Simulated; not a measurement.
`OC(F)[SiH](F)F` + `[SiH3]S` → `OC(F)S[SiH3]` + `F[SiH2]F`  (substitution at a C–Si bond)

Gas-phase electronic energies from the program, PBE0-D4/def2-TZVP geometries. CBS: MP2 limit from def2 TZ/QZ plus the TZ coupled-cluster correction, frozen cores. This one scheme is used for every species. Functionals use def2-TZVPP. B3LYP here is the variant with VWN-RPA as its local correlation; programs differ in this. Each species was taken in one conformer, which may not be the lowest.

Problem. Is it downhill or uphill in electronic energy at CCSD(T)/CBS, and by how much? (Best estimate.)

Solution. The program gave: Uphill: ΔE = +12.2 kJ/mol.

Problem. What do these levels give: PBE0-D4, B3LYP-D4, B2PLYP, PBE, PBE0, B3LYP, HF/def2-TZVPP, CCSD(T)/def2-TZVPP, MP2/def2-QZVPP, SCS-MP2/def2-QZVPP, HF/CBS(def2), MP2/CBS(def2)? (An estimate is asked.)

Solution. Computed: PBE0-D4 12.3, B3LYP-D4 15.0, B2PLYP 14.6, PBE 12.3, PBE0 13.9, B3LYP 18.0, HF/def2-TZVPP 20.0, CCSD(T)/def2-TZVPP 13.1, MP2/def2-QZVPP 8.1, SCS-MP2/def2-QZVPP 10.5, HF/CBS(def2) 20.0, MP2/CBS(def2) 7.7 kJ/mol.

Largest T1 diagnostic among the species: 0.012.

In def2-TZVPP, CCSD(T) changes the Hartree–Fock value by −6.9 kJ/mol (the triples alone add −3.6 kJ/mol) and MP2 changes it by −11.4 kJ/mol.

Wall-clock times of runs on species here (5 to 10 atoms): PBE0-D4/def2-TZVPP single point (4 runs), 0.6 to 4.6 s each; CCSD(T)/def2-TZVPP single point (4 runs), 1.7 s to 4.2 min each. They ran on 2 to 4 threads of Arm Neoverse V1 or Arm Neoverse V2 (where recorded). Some hosts were shared, and the program was a development build.
